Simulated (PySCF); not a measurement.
Quadrupole couplings in SMILES [O+]#[C-]->[Ru]([Cl])([Cl])(<-[C-]#[O+])(<-[C-]#[O+])<-[C-]#[O+], C4Cl2O4Ru

Cartesian coordinates in Å; atom numbers follow the order of the lines, from 1:
```xyz
11

Ru    0.115   -0.009    0.107
Cl    0.115   -0.012    2.508
C     0.217   -0.007   -1.795
O     0.301   -0.005   -2.928
Cl    2.516   -0.035    0.052
C    -1.784    0.010    0.248
O    -2.915    0.023    0.354
C     0.318    1.936    0.292
O     0.494    3.039    0.457
C     0.282   -1.960    0.287
O     0.438   -3.066    0.449
```

Method: field gradients with picture change at PBE0/pcSseg-1 (x2c-TZVPall-2c with s functions decontracted on Ru, pcSseg-1 with s functions decontracted on Cl), 2c X2C, spin–orbit coupling included (SNSO), no solvent, Gaussian nuclear model, PBE0-D3(BJ)/def2-SVP geometry; PySCF integrals, density fitting.

Quadrupole moments (barn): 35Cl -0.08165, 17O -0.02558.

(1) Give Vzz, the asymmetry η and eQq/h.

(2) Where would the pure NQR of 35Cl at Cl2/Cl5 lie?

(3) What do the heavy atoms' gradients become without picture change?

Answers

(1) 
| nucleus | atoms | Vzz (au) | η | eQq/h (MHz) |
| --- | --- | --- | --- | --- |
| 35Cl | Cl2/Cl5 | 2.783 | 0.03 | -53.4 |
| 17O | O4/O7 | -0.276 | 0.16 | 1.66 |
| 17O | O9/O11 | -0.395 | 0.06 | 2.38 |

(2) I = 3/2: ν = ½|eQq/h|(1 + η²/3)^½ = 27 MHz, an estimate for the free molecule; solids mostly lie some per cent lower.

(3) 
| atoms | with picture change | without |
| --- | --- | --- |
| Ru1 | 0.248 | 0.283 |

Vzz in au. Without picture change the untransformed operator acts on decoupled orbitals, whose amplitude near the nucleus is too large.

Run time: the PySCF run behind this (11 atoms in its input) took 10 min of wall time on one thread of Arm Neoverse V2, with a peak memory of 2.1 GiB. The host was shared with other jobs, which can slow a run.
